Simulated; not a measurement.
Dispersion coefficients C6 (hartree bohr^6) between ground-configuration atoms and ions, from the Casimir-Polder integral (3/pi) of alpha_A(iw) alpha_B(iw). Calculated with a radial shooting solver on a logarithmic mesh with Libxc functionals: scalar-relativistic Kohn-Sham, LDA (Slater exchange, Perdew-Wang correlation), spin-unpolarised, spherical densities, finite nucleus; Fermi nuclear charge, rms radius of each element as measured or else 0.836 A^(1/3) + 0.57 fm. Response by self-consistent Sternheimer equations with the Hartree and adiabatic LDA kernel, the relativistic mass of each level held fixed and spin-orbit coupling left out. For heavy and open-shell atoms this level of theory can miss by tens of per cent.

\begin{tabular}{lrrrrrr}
C6 & Rh2+ & I3+ & Fr & Ag2+ & Lr3+ & Ta3+ \\ \hline
Rh2+ & 41.81 &  &  &  &  &  \\
I3+ & 48.27 & 56.32 &  &  &  &  \\
Fr & 278.2 & 342.9 & 4605 &  &  &  \\
Ag2+ & 36.90 & 42.30 & 232.4 & 32.75 &  &  \\
Lr3+ & 40.36 & 45.69 & 232.4 & 36.18 & 40.83 &  \\
Ta3+ & 39.25 & 45.23 & 262.4 & 34.72 & 38.23 & 36.98 \\
\end{tabular}

Static polarisabilities (bohr^3): Rh2+ ([Kr] 4d7) 7.797, I3+ ([Kr] 4d10 5s2 5p2) 9.914, Fr ([Rn] 7s1) 288.6, Ag2+ ([Kr] 4d9) 6.284, Lr3+ ([Rn] 5f14) 5.957, Ta3+ ([Xe] 4f14 5d2) 7.473. The combination rule 2 Ca Cb / ((alpha_b/alpha_a) Ca + (alpha_a/alpha_b) Cb) gives 36.08 for Lr3+-Ag2+, against 36.18 from the integral.

Cost: 6 timed runs behind this needed 0.53 to 1.1 s of wall time each (median 0.73 s), on one thread (processor not recorded).
